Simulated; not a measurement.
Energy profile

The step: C₂H₈AlNO ([CH3][CH2][Al]([NH2])[OH]) → AlNH₂O ([NH][Al][OH]) + C₂H₆ (CC); bonds formed: C2–H5; bonds broken: Al1–C2, N4–H5 (atoms numbered as in the saddle structure below).

```xyz
13
angstrom
Al -1.0993 -0.8517 0.1483
C 0.2092 0.8524 0.3074
C 1.6173 0.5680 -0.2019
N -1.7501 -0.2074 -1.2625
H -0.6812 0.6452 -0.6303
O -0.7793 -1.8960 1.4371
H -0.0147 1.9224 0.3059
H 0.1199 0.5906 1.3768
H 1.6879 0.7934 -1.2679
H 1.8915 -0.4829 -0.0763
H 2.3708 1.1634 0.3185
H -2.4122 -0.3329 -2.0090
H -1.1598 -2.7645 1.5541
```

Electronic energies by CCSD(T) at an estimated basis limit (MP2 extrapolated from triple and quadruple zeta, plus CCSD(T) − MP2 in triple zeta), on PBE0-D4/def2-TZVP structures; C₂H₈AlNO, singlet; no counterpoise correction. Program: an electronic-structure code. Basis: def2-TZVPP and def2-QZVPP. Cores are frozen in the correlated methods. Extrapolation: Hartree–Fock as exp(−7.88 √X), correlation as X^−2.97.

Give the profile in eV, counted from the start structure. (To be estimated.)

Computed:
| point | eV |
| --- | --- |
| start structure | 0.000 |
| saddle | 3.227 |
| end structure | 2.696 |
| separated: AlNH₂O (linked as [NH][Al][OH]; Al1, N4, O6, H12, H13; singlet) + C₂H₆ (linked as [CH3][CH3]; C2, C3, H5, H7, H8, H9, H10, H11; singlet) | 2.864 |

The T1 diagnostic stays at or below 0.021. The restricted Hartree–Fock reference is unstable towards an unrestricted one at one or more of these structures.

For scale, one of the runs: CCSD(T)/def2-TZVPP, 278 basis functions, launched by `dft run in.yaml --threads 8 --pin off --events-out ev --progress --plain --max-ram 19148MiB`. Time: 120 s of wall clock on 8 CPU threads of a Oxide Virtual Turin-like; the host was shared. Peak host memory: 7.9 GiB.
